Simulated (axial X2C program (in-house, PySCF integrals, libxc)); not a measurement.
LvN with a deliberately poor setting

Computed with an axial X2C code built on PySCF integrals.

Input:
```json
{"zs": [116, 7], "q": 0, "bas": ["dyall-v2z", "dyall-v2z"], "levels": ["PBE0", "HF", "B3LYP", "PBEsol"], "cc": false, "r0": 2.35, "npts": 10, "nst": 2, "ntry": 6, "opt": {"auxb": 3.0}}
```
```bash
python so2c_b.py task.json out
```

Keys: zs atomic numbers; q charge; bas basis sets; levels methods; cc coupled cluster on or off; r0 starting distance in Å; npts points on the curve; nst determinants followed; ntry starts of the search; auxb ratio of fitting exponents. HF also brings MP2.

**Question.** One numerical setting was spoiled on purpose. Which, and what came out?

**Answer.** Density fitting set too sparse. States: spin-free M_S = 1/2, Λ = 1; 2c Ω = 1/2. The apparent results, which are not to be taken for properties of LvN:

| Hamiltonian | level | points converged | Re (Å) | ωe (cm⁻¹) | De (eV) | curve-fit residual (μEh) |
| --- | --- | --- | --- | --- | --- | --- |
| spin-free | PBE0 | 11 of 11 | 2.145 | 516 | 1.61 | 0.27 |
| spin-free | HF | 11 of 11 | n/a | n/a | n/a | n/a |
| spin-free | MP2 | 11 of 11 | 2.132 | 595 | 0.79 | 7.2 |
| spin-free | B3LYP | 11 of 11 | 2.148 | 524 | 1.80 | 0.12 |
| spin-free | PBEsol | 11 of 11 | 2.097 | 638 | 2.59 | 0.16 |
| 2c | PBE0 | 11 of 11 | 2.350 | 353 | 1.03 | 0.46 |
| 2c | HF | 11 of 11 | n/a | n/a | n/a | n/a |
| 2c | MP2 | 11 of 11 | 2.334 | 185 | 0.21 | 9.5 |
| 2c | B3LYP | 11 of 11 | 2.354 | 356 | 1.16 | 0.26 |
| 2c | PBEsol | 11 of 11 | 2.280 | 423 | 1.75 | 0.65 |

Time and hardware: 11 timed runs behind this (inputs of 2 atoms) needed 3.6 to 28 s of wall time each (median 6.4 s), on one thread of Arm Neoverse V1. The hosts were shared, so the times are rough.
